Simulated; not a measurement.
## Ligand exchange: C2H4Cl2 + CH7ClSi2 → C2H5Cl + CH6Cl2Si2

Species: C2H4Cl2 (1,1-dichloroethane) `CC(Cl)Cl`, singlet; CH7ClSi2 `[SiH3]C[SiH2]Cl`, singlet; C2H5Cl (chloroethane) `CCCl`, singlet; CH6Cl2Si2 `Cl[SiH2]C[SiH2]Cl`, singlet. The partners trade Cl for H: C–Cl and Si–H bonds give way to C–H and Si–Cl.

Shapes, held fixed at every level: PBE0-D4/def2-TZVP. Flexible molecules stand in one conformer, not always the lowest. Programs: an electronic-structure code. The zero-point and thermal change to 298 K, harmonic and unscaled (PBE0-D4/def2-TZVP), is +9.3 kJ/mol.

```json
{"level": "HF/def2-TZVPP", "kind": "Hartree–Fock", "ΔH(298 K) (kJ/mol)": "-169.0", "less CCSD(T)/CBS estimate": "-14.5"}
{"level": "PBE-D4/def2-TZVPP", "kind": "GGA", "ΔH(298 K) (kJ/mol)": "-145.6", "less CCSD(T)/CBS estimate": "+8.9"}
{"level": "B3LYP-D4/def2-TZVPP", "kind": "global hybrid", "ΔH(298 K) (kJ/mol)": "-152.6", "less CCSD(T)/CBS estimate": "+1.9"}
{"level": "PBE0-D4/def2-TZVPP", "kind": "global hybrid", "ΔH(298 K) (kJ/mol)": "-153.4", "less CCSD(T)/CBS estimate": "+1.1"}
{"level": "wB97M-V/def2-TZVPP", "kind": "range-separated hybrid", "ΔH(298 K) (kJ/mol)": "-154.7", "less CCSD(T)/CBS estimate": "-0.2"}
{"level": "MP2/def2-SVP", "kind": "perturbation theory", "ΔH(298 K) (kJ/mol)": "-146.7", "less CCSD(T)/CBS estimate": "+7.8"}
{"level": "MP2/def2-TZVPP", "kind": "perturbation theory", "ΔH(298 K) (kJ/mol)": "-155.6", "less CCSD(T)/CBS estimate": "-1.1"}
{"level": "CCSD(T)/CBS estimate", "kind": "coupled cluster or CI", "ΔH(298 K) (kJ/mol)": "-154.5", "less CCSD(T)/CBS estimate": "0.0"}
```

The highest level, CCSD(T)/CBS estimate, gives ΔH(298 K) = -154.5 kJ/mol; the levels span -169.0 to -145.6. The column of differences is taken from that level and isn't an error. No measured value is set beside it here. The CBS estimate extrapolates MP2 from def2-TZVPP and def2-QZVPP and adds CCSD(T) − MP2 in the triple-zeta set, cores frozen.

Timing: 28 of the runs behind this (inputs of 8 to 11 atoms) needed 1.2 s to 3.5 min of wall time each (median 8 s), on 2 to 4 threads of Arm Neoverse V1 or Arm Neoverse V2 (where recorded), plus one NVIDIA H100 GPU for 2 of the runs. For example: PBE-D4/def2-TZVPP single point (4 runs), 1.9 to 7 s each on 2 to 4 threads; PBE0-D4/def2-TZVP vibrational analysis (4 runs), 66 s to 3.5 min each on 2 to 4 threads, plus one NVIDIA H100 GPU for one of the runs. Each time covers all that its run computed. Some hosts and some GPUs were shared, and the program was a development build.
